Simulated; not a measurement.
Values are calculated unless marked as measured or tabulated.
Species: Er. Configuration: [Xe] 4f12 6s2. Level of theory: Dirac Kohn-Sham, LDA (Slater exchange, VWN5 correlation), spin-unpolarised, spherical densities, finite nucleus; open shells fill j = l - 1/2 first; Fermi nuclear charge, rms radius 5.2516 fm (a radial shooting solver on a logarithmic mesh with Libxc functionals).

Radial electron density D(r) = 4 pi r^2 rho(r):

r (bohr),D(r) (e/bohr)
0.002685,23.84
0.00315,29.55
0.003697,36.22
0.004339,43.83
0.005091,52.26
0.005975,61.22
0.007011,70.30
0.008228,78.88
0.009656,86.20
0.01133,91.47
0.0133,94.06
0.01573,93.62
0.01846,90.68
0.02166,86.65
0.02542,83.63
0.02983,83.98
0.03501,89.28
0.04108,99.25
0.04821,111.1
0.05657,119.9
0.06639,121.2
0.07791,113.8
0.09143,102.0
0.1073,93.58
0.1269,94.98
0.1489,103.8
0.1748,109.3
0.2051,101.4
0.2407,80.68
0.2825,59.41
0.3315,50.24
0.389,53.92
0.4565,59.54
0.5357,56.84
0.6286,45.40
0.7377,31.93
0.8657,22.01
1.024,16.17
1.202,12.72
1.41,9.551
1.655,6.415
1.942,3.829
2.279,2.150
2.675,1.287
3.139,0.9043
3.683,0.6967
4.322,0.5108
5.072,0.3249
5.952,0.1707
7.041,0.06825
8.263,0.02197
9.697,0.005324
11.38,0.0009403
13.35,0.0001168

D(r) has 4 maxima, at r = 0.0141, 0.0628, 0.175, 0.475 bohr, and minima at 0.0273, 0.114, 0.337 bohr, inside which lie 2.02, 11.18, 29.57 electrons.

Timing: the run behind this took 0.26 s on one thread (processor not recorded).
